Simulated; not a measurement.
Dispersion coefficients C6 (hartree bohr^6) between ground-configuration atoms and ions, from the Casimir-Polder integral (3/pi) of alpha_A(iw) alpha_B(iw). All-electron calculation, scalar-relativistic Kohn-Sham, LDA (Slater exchange, Perdew-Wang correlation), spin-unpolarised, spherical densities, finite nucleus; Fermi nuclear charge, rms radius of each element as measured or else 0.836 A^(1/3) + 0.57 fm. Program: a radial shooting solver on a logarithmic mesh with Libxc functionals. Response by self-consistent Sternheimer equations with the Hartree and adiabatic LDA kernel, the relativistic mass of each level held fixed and spin-orbit coupling left out. For heavy and open-shell atoms this level of theory can miss by tens of per cent.

\begin{tabular}{lrrrrr}
C6 & Mg2+ & Be & Si2+ & Bh3+ & Bi \\ \hline
Mg2+ & 0.6234 &  &  &  &  \\
Be & 6.035 & 263.7 &  &  &  \\
Si2+ & 3.221 & 92.79 & 37.71 &  &  \\
Bh3+ & 6.211 & 105.6 & 48.82 & 76.12 &  \\
Bi & 13.56 & 419.1 & 162.4 & 206.4 & 712.8 \\
\end{tabular}

Static polarisabilities (bohr^3): Mg2+ ([Ne]) 0.5135, Be ([He] 2s2) 43.78, Si2+ ([Ne] 3s2) 11.21, Bh3+ ([Rn] 5f14 6d4) 10.78, Bi ([Hg] 6p3) 58.82. The combination rule 2 Ca Cb / ((alpha_b/alpha_a) Ca + (alpha_a/alpha_b) Cb) gives 107.3 for Be-Bh3+, against 105.6 from the integral.

Run times: 5 timed runs behind this took 0.08 to 2.8 s of wall time each (median 0.91 s), on one thread (processor not recorded).
